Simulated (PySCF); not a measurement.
An excited-state job on AlMe2(nacnacMe), `CC1=CC(C)=[N](C)->[Al]([CH3])([CH3])[N]1C`.

Method: TDDFT CAM-B3LYP/def2-SVPD, vertical, gas phase, core orbitals frozen in the response (PySCF 2.14.0, density-fitted response routines). Geometry: PBE0-D3(BJ)/def2-SVP. The command runs a driver script over a list of jobs; the input below is this job's line of settings and its coordinates in Å.

Command:
```bash
OMP_NUM_THREADS=2 python probes_run.py task.json out
```

Input:
```
{"job": {"kind": "uv", "xc": "CAM-B3LYP", "basis": "def2-SVPD", "ip": false, "nstates": 15}, "charge": 0, "multiplicity": 1}
Al     0.998597     0.015898     0.804802
C      0.778016     0.031457     2.769909
H     -0.281234     0.093559     3.073479
H      1.298429     0.887696     3.234619
H      1.197237    -0.871947     3.247127
C      2.854831     0.032520     0.124705
H      3.422318    -0.861424     0.438995
H      3.425984     0.899527     0.501958
H      2.899379     0.071520    -0.977268
N     -0.033507     1.428281    -0.003650
C      0.378407     2.770823     0.346075
C     -1.056506     1.242233    -0.827730
C     -1.771199     2.439226    -1.388381
C     -1.521211    -0.026698    -1.216304
C     -1.018585    -1.279570    -0.821938
C     -1.692710    -2.499637    -1.383211
N      0.005851    -1.431449     0.007009
C      0.458592    -2.759965     0.360606
H      0.700138     3.357442    -0.531879
H      1.235231     2.721782     1.034343
H     -0.417415     3.338533     0.858629
H     -2.191670     3.059274    -0.580722
H     -1.078207     3.082322    -1.953550
H     -2.587789     2.139395    -2.055198
H     -2.367250    -0.040804    -1.901795
H     -2.514856    -2.226880    -2.054712
H     -2.097023    -3.131592    -0.576637
H     -0.976226    -3.120848    -1.943604
H      0.820554    -3.329770    -0.512857
H     -0.327127    -3.358594     0.852769
H      1.297534    -2.683049     1.067901
```

Output:
```
coarse grid: 25304 points
cycle   1  E = -705.5481482572  dE =  1.433e+00  |g| = 6.120e-01  |ddm| = 1.269e+01
cycle   2  E = -705.5644127305  dE = -1.626e-02  |g| = 5.984e-01  |ddm| = 2.578e+00
cycle   3  E = -705.6470428126  dE = -8.263e-02  |g| = 1.004e-01  |ddm| = 1.239e+00
cycle   4  E = -705.6487054414  dE = -1.663e-03  |g| = 5.488e-02  |ddm| = 2.646e-01
cycle   5  E = -705.6494044254  dE = -6.990e-04  |g| = 6.141e-03  |ddm| = 1.253e-01
cycle   6  E = -705.6494141143  dE = -9.689e-06  |g| = 2.108e-03  |ddm| = 2.228e-02
final grid: 236816 points
cycle   7  E = -705.7695435071  dE = -6.844e-05  |g| = 4.284e-03  |ddm| = 2.628e-01
cycle   8  E = -705.7695449190  dE = -1.412e-06  |g| = 3.766e-03  |ddm| = 3.089e-02
cycle   9  E = -705.7695483374  dE = -3.418e-06  |g| = 4.033e-04  |ddm| = 7.684e-03
cycle  10  E = -705.7695483569  dE = -1.952e-08  |g| = 3.341e-04  |ddm| = 1.581e-03
cycle  11  E = -705.7695483810  dE = -2.403e-08  |g| = 5.278e-05  |ddm| = 7.422e-04
cycle  12  E = -705.7695483817  dE = -6.889e-10  |g| = 1.608e-05  |ddm| = 1.625e-04
converged SCF energy = -705.7695483817

Static polarisability (au): isotropic 154.908, principal 118.333 161.175 185.215

Singlet excitations
state   eV       nm        f      main configurations
  1   4.0005    309.9   0.24489   H->L 0.98
  2   5.1840    239.2   0.00134   H->L+1 0.89
  3   5.7454    215.8   0.10763   H-1->L 0.99
  4   5.9184    209.5   0.00001   H->L+2 0.94
  5   5.9566    208.1   0.02611   H->L+3 0.71, H->L+4 0.10
  6   6.1760    200.8   0.00032   H-4->L 0.95
  7   6.3247    196.0   0.00001   H-2->L 0.93
  8   6.3983    193.8   0.10463   H->L+5 0.85
  9   6.4214    193.1   0.04036   H->L+4 0.51, H-1->L+1 0.18, H->L+7 0.14
 10   6.6180    187.3   0.00125   H->L+7 0.52, H->L+4 0.26
 11   6.8576    180.8   0.01451   H-1->L+1 0.52, H->L+7 0.22, H->L+3 0.12
 12   6.8699    180.5   0.00000   H->L+6 0.87
 13   6.9809    177.6   0.09052   H-3->L 0.74, H->L+12 0.19
 14   7.2515    171.0   0.29771   H->L+12 0.53, H-3->L 0.22, H->L+11 0.10
 15   7.2992    169.9   0.01244   H->L+8 0.96

Triplet excitations (Tamm-Dancoff, eV): 2.6613 5.1036 5.1252 5.4906
```

The SCF starts on a coarse grid where the log names one; the energy can jump when the final grid takes over, and dE then counts from the start density on the new grid. H and L stand for HOMO and LUMO; the number after each pair is its weight.

Task: Give the mean polarisability as a volume in Å³, and the ratio of the largest to the smallest principal value.

Result: 154.908 au × 0.148185 = 22.95 Å³; 185.215/118.333 = 1.57.

Task: Give S1 in cm⁻¹ and kJ/mol.

Result: 4.0005 eV × 8065.54 = 32266 cm⁻¹; × 96.485 = 386.0 kJ/mol.

Main results: HOMO -6.79 eV, LUMO 0.03 eV; lowest singlet 4.00 eV; lowest triplet 2.66 eV (Tamm–Dancoff); mean polarisability 154.9 au.

Time: 1.8 min wall, 4.1 min CPU (grids of density and orbitals included); peak memory 3.2 GiB. Hardware: AMD EPYC 9R45, 2 threads, on a shared host.

One conformer stands for the species.
Labels such as C1 count atoms from 1, the log's own numbers from 0.
